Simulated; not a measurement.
Input (CCSD(T)/def2-TZVPP):

Input:
```yaml
crystal:
  periodic: [false, false, false]
  atoms:
    - {symbol: Sn, position_ang: [0.01039522, 0.00251380, 0.47326224]}
    - {symbol: Cl, position_ang: [1.25327941, 1.52348784, -0.73194987]}
    - {symbol: Cl, position_ang: [-1.28385359, -1.53088138, -0.65999790]}
basis:
  gaussian:
    orbitals: def2-TZVPP
total_charge: 1
magnetization: {spin_polarized: true, initial_magnetization: 1}
correlation: {method: ccsd_t, electrons: outside_noble_gas}
```

Output:

```
Functional definition: HF
integrals: 0.41 GiB planned
978 factors; integrals over basis functions are off by at most 9.4e-4 eV
mean field: 0.74 GiB planned
mean field evaluation 1: about -30804.1892 eV, gradient 2.2e1 eV
mean field evaluation 2: about -30804.3273 eV, gradient 2.2e1 eV
mean field evaluation 4: about -30807.5496 eV, gradient 2.3e0 eV
mean field evaluation 8: about -30807.6556 eV, gradient 3.6e-1 eV
mean field evaluation 16: about -30807.6582 eV, gradient 2.9e-6 eV
mean field evaluation 32: about -30805.3328 eV, gradient 1.2e0 eV
mean field evaluation 64: about -30803.3936 eV, gradient 1.3e1 eV
mean field evaluation 96: about -30805.0309 eV, gradient 9.0e-2 eV
mean field evaluation 128: about -30804.1567 eV, gradient 1.5e0 eV
mean field evaluation 160: about -30805.1585 eV, gradient 6.4e-2 eV
mean field evaluation 192: about -30804.2510 eV, gradient 6.0e-1 eV
mean field evaluation 224: about -30803.3177 eV, gradient 1.7e-2 eV
mean field evaluation 256: about -30804.0377 eV, gradient 4.5e-1 eV
mean field evaluation 288: about -30805.1588 eV, gradient 1.8e-3 eV
mean field evaluation 320: about -30804.9416 eV, gradient 2.0e0 eV
mean field evaluation 352: about -30804.2566 eV, gradient 1.3e-2 eV
mean field evaluation 384: about -30807.6568 eV, gradient 2.4e-1 eV
mean field evaluation 416: about -30805.1228 eV, gradient 8.9e-1 eV
mean field evaluation 448: about -30803.4106 eV, gradient 9.8e-1 eV
mean field evaluation 480: about -30804.0641 eV, gradient 2.6e-2 eV
mean field -30807.65819741 eV, -1132.1605565741 hartree, gradient 2.9e-6 eV, S^2 0.782160; 5 other end points of the search recorded, 0 dependent functions left out
determinant -30807.65819741 eV, -1132.1605565741 hartree, with singles and doubles -30820.40186564 eV, -1132.6288777434 hartree
determinant -30805.15880440 eV, -1132.0687055750 hartree, with singles and doubles -30818.21820326 eV, -1132.5486296312 hartree
determinant -30805.03119005 eV, -1132.0640158341 hartree, with singles and doubles -30818.11971484 eV, -1132.5450102485 hartree
determinant -30804.25663234 eV, -1132.0355513635 hartree, with singles and doubles -30817.61373795 eV, -1132.5264159408 hartree
19 core orbitals not correlated
reference -30807.65819741 eV, -1132.1605565741 hartree; 9, 8 occupied and 106, 107 virtual orbitals, 978 factors
second order -11.71660180 eV of doubles, -0.00000000 eV of singles
coupled cluster: 0.94 GiB planned
cycle   1  -12.67828124 eV  change   -4.2e-1 eV  update   2.1e-2
cycle   2  -12.70414733 eV  change   -2.6e-2 eV  update   5.3e-3
cycle   3  -12.70546595 eV  change   -1.3e-3 eV  update   3.1e-3
cycle   4  -12.70699344 eV  change   -1.5e-3 eV  update   1.5e-3
cycle   5  -12.70755367 eV  change   -5.6e-4 eV  update   9.4e-4
cycle   6  -12.70771937 eV  change   -1.7e-4 eV  update   4.5e-4
cycle   7  -12.70767072 eV  change    4.9e-5 eV  update   2.3e-4
cycle   8  -12.70766614 eV  change    4.6e-6 eV  update   9.3e-5
cycle   9  -12.70763883 eV  change    2.7e-5 eV  update   3.7e-5
cycle  10  -12.70763053 eV  change    8.3e-6 eV  update   1.3e-5
perturbative correction -0.61241182 eV, -0.0225057192 hartree
Total energy: -30820.97823976 eV, -1132.6500591018 hartree
```
